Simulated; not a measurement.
CH4F2OSi, singlet: a nudged elastic band.

The input file, in.yaml:

```yaml
crystal:
  periodic: [false, false, false]
  atoms:
    - {symbol: Si, position_ang: [-0.244543, 0.201031, 0.526399]}
    - {symbol: O, position_ang: [1.092132, 1.030829, 0.915607]}
    - {symbol: C, position_ang: [-0.008060, -0.641707, -1.081754]}
    - {symbol: H, position_ang: [0.835165, -1.333103, -1.030544]}
    - {symbol: F, position_ang: [-1.497677, 1.178391, 0.483200]}
    - {symbol: F, position_ang: [-0.590830, -0.842123, 1.675014]}
    - {symbol: H, position_ang: [1.122502, 1.526164, 1.735279]}
    - {symbol: H, position_ang: [-0.901706, -1.206601, -1.353926]}
    - {symbol: H, position_ang: [0.193018, 0.087018, -1.869274]}
basis:
  gaussian: {orbitals: def2-SVP}
hamiltonian: {xc: pbe0, dispersion: d4}
neb:
  images: 5
  climbing: true
  max_iterations: 30
  initial_path: idpp
  climb: true
  final_atoms:
    - {symbol: Si, position_ang: [-0.643707, 0.008971, 0.309396]}
    - {symbol: O, position_ang: [1.153321, 0.404218, 0.924974]}
    - {symbol: C, position_ang: [-0.391124, -0.720098, -1.200941]}
    - {symbol: H, position_ang: [1.598750, 0.159934, 0.089639]}
    - {symbol: F, position_ang: [-1.102233, 1.522485, 0.500125]}
    - {symbol: F, position_ang: [-1.050005, -0.759135, 1.631690]}
    - {symbol: H, position_ang: [1.365612, 1.315357, 1.170499]}
    - {symbol: H, position_ang: [-0.447262, -1.795169, -1.316151]}
    - {symbol: H, position_ang: [-0.483352, -0.136663, -2.109231]}
```

Command:

```bash
dft run in.yaml --threads 4 --pin off --events-out ev --progress --plain --max-ram 9574MiB
```

Output of the program:

```
Error: YAML parse error: error: line 21 column 3: unknown field `climb`, expected one of images, spring, climbing, order_check, relax_end_points, f_tol, exx_force_gate, max_iterations, max_displacement, density_extrapolation, optimiser, initial_path, freeze_fraction, magnetization_jump, magnetization_bend, levels_near_fermi, parallel_images, constraints, final_atoms
  --> <input>:21:3
   |
19 |   max_iterations: 30
20 |   initial_path: idpp
21 |   climb: true
   |   ^ unknown field `climb`, expected one of images, spring, climbing, order_check, relax_end_points, f_tol, exx_force_gate, max_iterations, max_displacement, density_extrapolation, optimiser, initial_path, freeze_fraction, magnetization_jump, magnetization_bend, levels_near_fermi, parallel_images, constraints, final_atoms
22 |   final_atoms:
23 |     - {symbol: Si, position_ang: [-0.643707, 0.008971, 0.309396]}
   |
```

The run took about 0.05 s on 4 CPU threads of an Arm Neoverse V2 (shared host).


The program refused the input. The block holds a key that the program does not know.